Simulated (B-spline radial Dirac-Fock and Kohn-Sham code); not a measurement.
Z = 91 (protactinium), transition energy 171 keV. Model: a Dirac-Hartree-Slater potential of the neutral atom with a Latter tail (no hole, which puts coefficients of high multipoles low close above an edge), finite nucleus with surface currents. Program: a radial B-spline solver. Subshells that would emit electrons below 1 keV are left out.

Question: A pure transition shows α(K) = 0.367, L1/L2 = 0.0726 and L1/L3 = 0.169. What is its multipolarity?
A. M2
B. E3
C. E2
D. M4
E. E1
F. M1
G. E4
H. M3

Answer: B. For comparison, α(K), L1/L2, L1/L3 are E1 0.109, 2.55, 3.35; E2 0.198, 0.110, 0.205; E4 0.711, 0.0672, 0.172; M1 3.56, 8.06, 174; M2 13.9, 7.07, 6.31; M3 30.1, 5.30, 1.17; M4 57.4, 4.19, 0.483.

Values without a named source are computed, but for edge energies of neutral atoms, which are taken from tables.
